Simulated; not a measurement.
Reactions of `C[O][Ge][S]C`.

Calculated with an electronic-structure code (gas phase, PBE0-D4/def2-TZVP geometries, no zero-point term in ΔE). CCSD(T)/CBS is the MP2 limit (def2-TZVPP, def2-QZVPP) plus CCSD(T) − MP2 in def2-TZVPP, frozen cores. This one scheme is used for every species, atoms too. Open shells (•) are unrestricted, without spin–orbit coupling. Spin–orbit coupling would lower the free atoms: a little for C, O, S; clearly for Ge. Elements past krypton have def2 core potentials. For Cd, Ge outer-core shells are correlated without core-valence functions, so the limit isn't a true one: a few kJ/mol of doubt a bond, and 10 to 20 or more in all where bonds break to atoms. Scalar relativity is left out up to krypton. One conformer a species, not always the lowest.

(1) Order these by ΔE at CCSD(T)/CBS, lowest first. (An estimate is asked.)
A. `C[O][Ge][S]C` + `BBN` → `CBBN` + `C[O][Ge][SH]`
B. `C[O][Ge][S]C` + `[F][Cd][F]` → `C[O][Ge][F]` + `C[S][Cd][F]`
C. `C[O][Ge][S]C` → 2 C• + Ge• + 6 H• + O• + S•
D. `C[O][Ge][S]C` + H₂ → `C[S][GeH]` + CH₃OH
E. `C[O][Ge][S]C` + `OC[SiH2]F` → `C[S][Ge][OH]` + `COC[SiH2]F`

Largest T1 diagnostic: 0.018, for `[F][Cd][F]`.

Answers

(1) B (-87.0 kJ/mol), A (-55.9 kJ/mol), E (-12.3 kJ/mol), D (+59.0 kJ/mol), C (+3989.3 kJ/mol).

Wall-clock times of runs on species here: CCSD(T)/def2-TZVPP single point (13 runs), 0.1 s to 2.6 min each. They ran on 2 to 4 threads of various AMD EPYC, Arm Neoverse and Intel Xeon processors (where recorded), plus one NVIDIA H100 GPU for one of the runs. Some shared hosts and GPUs; development build.
